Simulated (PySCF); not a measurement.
PySCF input (CCSD(T)/cc-pVDZ):

```python
from pyscf import gto, scf, mp, cc as ccmod

mol = gto.M(
    atom='''
    Al   -0.00000000   -0.00000000   -1.12859035
    S     0.00000000    0.00000000    0.91697966
    ''',
    basis='cc-pvdz',
    charge=0,
    spin=1,
    symmetry='C2v',
    verbose=4,
)

mf = scf.UHF(mol)
mf.conv_tol = 1e-10
mf.max_cycle = 100
mf.kernel()
mp2 = mp.MP2(mf, frozen=10).run()
cc = ccmod.CCSD(mf, frozen=10)
cc.max_cycle = 100
cc.kernel()
et = cc.ccsd_t()
print(f'E(CCSD(T)) = {cc.e_tot + et:.9f}')
```

Output:

```
PySCF version 2.14.0

[INPUT] verbose = 4
[INPUT] num. atoms = 2
[INPUT] num. electrons = 29
[INPUT] charge = 0
[INPUT] spin (= nelec alpha-beta = 2S) = 1
[INPUT] symmetry C2v subgroup None
[INPUT] Mole.unit = angstrom
[INPUT] Symbol           X                Y                Z      unit          X                Y                Z       unit  Magmom
[INPUT]  1 Al     0.000000000000   0.000000000000  -1.128590350000 AA    0.000000000000   0.000000000000  -2.132726668327 Bohr   0.0
[INPUT]  2 S      0.000000000000   0.000000000000   0.916979660000 AA    0.000000000000   0.000000000000   1.732840419197 Bohr   0.0

nuclear repulsion = 53.8084051551773
point group symmetry = Coov, use subgroup C2v
symmetry origin: [0.00000000e+00 0.00000000e+00 6.51629677e-10]
symmetry axis x: [1. 0. 0.]
symmetry axis y: [0. 1. 0.]
symmetry axis z: [0. 0. 1.]
num. orbitals of irrep A1 = 18
num. orbitals of irrep A2 = 2
num. orbitals of irrep B1 = 8
num. orbitals of irrep B2 = 8
number of shells = 10
number of NR pGTOs = 82
number of NR cGTOs = 36
basis = cc-pvdz
ecp = {}

******** <class 'pyscf.scf.uhf_symm.SymAdaptedUHF'> ********
method = SymAdaptedUHF
initial guess = minao
damping factor = 0
level_shift factor = 0
DIIS = <class 'pyscf.scf.diis.CDIIS'>
diis_start_cycle = 1
diis_space = 8
diis_damp = 0
SCF conv_tol = 1e-10
SCF conv_tol_grad = None
SCF max_cycles = 100
direct_scf = True
direct_scf_tol = 1e-13
number electrons alpha = 15  beta = 14
Freeze 0 electrons in irreps []
    29 free electrons in irreps A1 A2 B1 B2
Set gradient conv threshold to 1e-05
init E= -639.432408669095
alpha HOMO (A1) = -0.193847106597416  LUMO (B1) = 0.0324867120126494
beta  HOMO (B2) = -0.334935558402441  LUMO (A1) = -0.193847106597416

WARN: HOMO -0.193847106597416 >= LUMO -0.193847106597416

WARN: alpha-A1 HOMO -0.193847106597416 > system LUMO -0.193847106597416

WARN: beta-A1 LUMO -0.193847106597416 < system HOMO -0.193847106597416

cycle= 1 E= -639.381966850944  delta_E= 0.0504  |g|= 0.254  |ddm|=  0.9
alpha HOMO (B1) = -0.283913869594703  LUMO (B2) = -0.0040300864407754
beta  HOMO (B1) = -0.273520028074535  LUMO (A1) = -0.0709751189283276
  HOMO = -0.273520028075  LUMO = -0.0709751189283  gap/eV = 5.51153
cycle= 2 E= -639.424627724227  delta_E= -0.0427  |g|= 0.187  |ddm|= 0.581
alpha HOMO (B1) = -0.350353760650298  LUMO (B2) = 0.023181791362874
beta  HOMO (B1) = -0.343063524728116  LUMO (A1) = -0.0551548496164369
  HOMO = -0.343063524728  LUMO = -0.0551548496164  gap/eV = 7.83439
cycle= 3 E= -639.452609431813  delta_E= -0.028  |g|= 0.0278  |ddm|= 0.203
alpha HOMO (B2) = -0.350500472784012  LUMO (B1) = 0.0328723701313776
beta  HOMO (B2) = -0.346062931508349  LUMO (A1) = -0.0379480215994308
  HOMO = -0.346062931508  LUMO = -0.0379480215994  gap/eV = 8.38423
cycle= 4 E= -639.454563332549  delta_E= -0.00195  |g|= 0.00962  |ddm|= 0.0807
alpha HOMO (B1) = -0.349103463170455  LUMO (B2) = 0.0316727849916163
beta  HOMO (B1) = -0.345312134831635  LUMO (A1) = -0.0371297742432108
  HOMO = -0.345312134832  LUMO = -0.0371297742432  gap/eV = 8.38607
cycle= 5 E= -639.454860930461  delta_E= -0.000298  |g|= 0.0046  |ddm|= 0.0259
alpha HOMO (B2) = -0.347810806673573  LUMO (B1) = 0.0314829419419114
beta  HOMO (B2) = -0.343604787015791  LUMO (A1) = -0.0365180113242531
  HOMO = -0.343604787016  LUMO = -0.0365180113243  gap/eV = 8.35626
cycle= 6 E= -639.454949630843  delta_E= -8.87e-05  |g|= 0.00292  |ddm|= 0.0129
alpha HOMO (B1) = -0.34779320355452  LUMO (B2) = 0.0311012435462024
beta  HOMO (B1) = -0.34288813195465  LUMO (A1) = -0.0365449098852622
  HOMO = -0.342888131955  LUMO = -0.0365449098853  gap/eV = 8.33602
cycle= 7 E= -639.455004866045  delta_E= -5.52e-05  |g|= 0.00159  |ddm|= 0.0133
alpha HOMO (B1) = -0.347172805950731  LUMO (B1) = 0.0308244279507717
beta  HOMO (B2) = -0.341807466830986  LUMO (A1) = -0.0365621735574915
  HOMO = -0.341807466831  LUMO = -0.0365621735575  gap/eV = 8.30615
cycle= 8 E= -639.455026460375  delta_E= -2.16e-05  |g|= 0.000544  |ddm|= 0.0124
alpha HOMO (B1) = -0.347040692062813  LUMO (B1) = 0.0306689129190949
beta  HOMO (B2) = -0.341750611040331  LUMO (A1) = -0.0367402272563728
  HOMO = -0.34175061104  LUMO = -0.0367402272564  gap/eV = 8.29976
cycle= 9 E= -639.455028512613  delta_E= -2.05e-06  |g|= 0.000325  |ddm|= 0.0033
alpha HOMO (B1) = -0.346860901880322  LUMO (B1) = 0.030624031618846
beta  HOMO (B2) = -0.341784310804505  LUMO (A1) = -0.0367260546121233
  HOMO = -0.341784310805  LUMO = -0.0367260546121  gap/eV = 8.30106
cycle= 10 E= -639.455029318994  delta_E= -8.06e-07  |g|= 0.000237  |ddm|= 0.00162
alpha HOMO (B2) = -0.346574048163015  LUMO (B2) = 0.0305505333612395
beta  HOMO (B2) = -0.341876201463502  LUMO (A1) = -0.0367379009568236
  HOMO = -0.341876201464  LUMO = -0.0367379009568  gap/eV = 8.30324
cycle= 11 E= -639.455030030173  delta_E= -7.11e-07  |g|= 9.65e-05  |ddm|= 0.00244
alpha HOMO (B1) = -0.346490358396478  LUMO (B1) = 0.0305309009281873
beta  HOMO (B1) = -0.341959907108632  LUMO (A1) = -0.0367384839272655
  HOMO = -0.341959907109  LUMO = -0.0367384839273  gap/eV = 8.30550
cycle= 12 E= -639.455030110456  delta_E= -8.03e-08  |g|= 2.96e-05  |ddm|= 0.00098
alpha HOMO (B2) = -0.346469883847974  LUMO (B2) = 0.0305221409543759
beta  HOMO (B1) = -0.34195865942953  LUMO (A1) = -0.0367395080224122
  HOMO = -0.34195865943  LUMO = -0.0367395080224  gap/eV = 8.30544
cycle= 13 E= -639.455030112072  delta_E= -1.62e-09  |g|= 7.16e-06  |ddm|= 0.000134
alpha HOMO (B1) = -0.346472196473677  LUMO (B1) = 0.0305240911859599
beta  HOMO (B2) = -0.341959880048923  LUMO (A1) = -0.0367396430581008
  HOMO = -0.341959880049  LUMO = -0.0367396430581  gap/eV = 8.30547
cycle= 14 E= -639.455030112203  delta_E= -1.31e-10  |g|= 2.36e-06  |ddm|= 2.73e-05
alpha HOMO (B1) = -0.346472382148604  LUMO (B1) = 0.0305243828196298
beta  HOMO (B2) = -0.341959993797137  LUMO (A1) = -0.0367397240187526
  HOMO = -0.341959993797  LUMO = -0.0367397240188  gap/eV = 8.30547
cycle= 15 E= -639.455030112215  delta_E= -1.18e-11  |g|= 3.33e-07  |ddm|= 7.89e-06
alpha HOMO (B2) = -0.346472420102155  LUMO (B2) = 0.030524328610499
beta  HOMO (B2) = -0.341960073416137  LUMO (A1) = -0.0367397746154752
  HOMO = -0.341960073416  LUMO = -0.0367397746155  gap/eV = 8.30547
Extra cycle  E= -639.455030112215  delta_E= -4.55e-13  |g|= 1.68e-07  |ddm|= 5.55e-07
converged SCF energy = -639.455030112215  <S^2> = 0.77175362  2S+1 = 2.0216366

******** <class 'pyscf.mp.ump2.UMP2'> ********
nocc = (np.int64(5), np.int64(4)), nmo = (26, 26)
frozen orbitals 10
E(UMP2) = -639.621943516017  E_corr = -0.166913403801911
E(SCS-UMP2) = -639.61699896212  E_corr = -0.161968849904347
E_corr(same-spin) = -0.0442237322976295
E_corr(oppo-spin) = -0.122689671504281

******** <class 'pyscf.cc.uccsd.UCCSD'> ********
CC2 = 0
CCSD nocc = (np.int64(5), np.int64(4)), nmo = (26, 26)
frozen orbitals 10
max_cycle = 100
direct = 0
conv_tol = 1e-07
conv_tol_normt = 1e-06
diis_space = 6
diis_start_cycle = 0
diis_start_energy_diff = 1e+09
Init t2, MP2 energy = -0.166913406903254
Init E_corr(UCCSD) = -0.166913406903288
cycle = 1  E_corr(UCCSD) = -0.175590127836744  dE = -0.00867672093  norm(t1,t2) = 0.093965
cycle = 2  E_corr(UCCSD) = -0.181864199977299  dE = -0.00627407214  norm(t1,t2) = 0.0346899
cycle = 3  E_corr(UCCSD) = -0.182595612806633  dE = -0.000731412829  norm(t1,t2) = 0.0255656
cycle = 4  E_corr(UCCSD) = -0.184989074497335  dE = -0.00239346169  norm(t1,t2) = 0.0134238
cycle = 5  E_corr(UCCSD) = -0.184790412276549  dE = 0.000198662221  norm(t1,t2) = 0.00266217
cycle = 6  E_corr(UCCSD) = -0.184807991892446  dE = -1.75796159e-05  norm(t1,t2) = 0.000766664
cycle = 7  E_corr(UCCSD) = -0.184829963377224  dE = -2.19714848e-05  norm(t1,t2) = 0.000355795
cycle = 8  E_corr(UCCSD) = -0.184826957672201  dE = 3.00570502e-06  norm(t1,t2) = 0.00015068
cycle = 9  E_corr(UCCSD) = -0.18482516039811  dE = 1.79727409e-06  norm(t1,t2) = 8.81164e-05
cycle = 10  E_corr(UCCSD) = -0.184826526818878  dE = -1.36642077e-06  norm(t1,t2) = 3.49273e-05
cycle = 11  E_corr(UCCSD) = -0.184826411791626  dE = 1.15027253e-07  norm(t1,t2) = 1.55922e-05
cycle = 12  E_corr(UCCSD) = -0.184826583492348  dE = -1.71700722e-07  norm(t1,t2) = 7.7742e-06
cycle = 13  E_corr(UCCSD) = -0.184826382160692  dE = 2.01331656e-07  norm(t1,t2) = 3.65095e-06
cycle = 14  E_corr(UCCSD) = -0.184826318961868  dE = 6.31988247e-08  norm(t1,t2) = 1.70557e-06
cycle = 15  E_corr(UCCSD) = -0.184826300865352  dE = 1.80965155e-08  norm(t1,t2) = 6.78744e-07
UCCSD converged
E(UCCSD) = -639.6398564130805  E_corr = -0.1848263008653521
UCCSD(T) correction = -0.00935127531669389
E(CCSD(T)) = -639.649207688
```
